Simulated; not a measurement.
Values are calculated unless marked as measured or tabulated.
Ta2+, configuration [Xe] 4f14 5d3 (the NIST ground configuration). Code: a radial shooting solver on a logarithmic mesh with Libxc functionals. Model: scalar-relativistic Kohn-Sham, SCAN, spin-polarised, spherical densities, finite nucleus; open shells are filled with parallel spins first (spin-orbit coupling, left out, can overturn this in heavy ions); meta-GGA in the generalised Kohn-Sham scheme; Fermi nuclear charge, rms radius 5.3507 fm.

Unscreened Slater integrals over Kohn-Sham orbitals (hartree). They are taken over the spin-up orbitals.

F0(5d,5d): 0.46049
F2(5d,5d): 0.23720
F4(5d,5d): 0.15533
F0(5d,4f): 0.59825
F2(5d,4f): 0.13262
F4(5d,4f): 0.061711
G1(5d,4f): 0.054469
G3(5d,4f): 0.045396
G5(5d,4f): 0.034853
F0(5d,5p): 0.54070
F2(5d,5p): 0.25472
G1(5d,5p): 0.29651
G3(5d,5p): 0.18162
F0(5d,5s): 0.56176
G2(5d,5s): 0.18176
F0(4f,4f): 1.4463
F2(4f,4f): 0.69137
F4(4f,4f): 0.43461
F6(4f,4f): 0.31292
F0(4f,5p): 0.84842
F2(4f,5p): 0.27290
G2(4f,5p): 0.12719
G4(4f,5p): 0.10063
F0(4f,5s): 0.96432
G3(4f,5s): 0.15912
F0(5p,5p): 0.69471
F2(5p,5p): 0.37330
F0(5p,5s): 0.74652
G1(5p,5s): 0.49572
F0(5s,5s): 0.81533

Derived for the open shells (J is the average intra-shell exchange parameter used in DFT+U). 5d: Racah B = F2/49 - 5 F4/441 = 0.003080 hartree, C = 35 F4/441 = 0.01233 hartree, C/B = 4.00, F4/F2 = 0.655, J = (F2 + F4)/14 = 0.02804 hartree.

Timing: the calculation behind this took 0.34 s of wall time on one thread (processor not recorded).
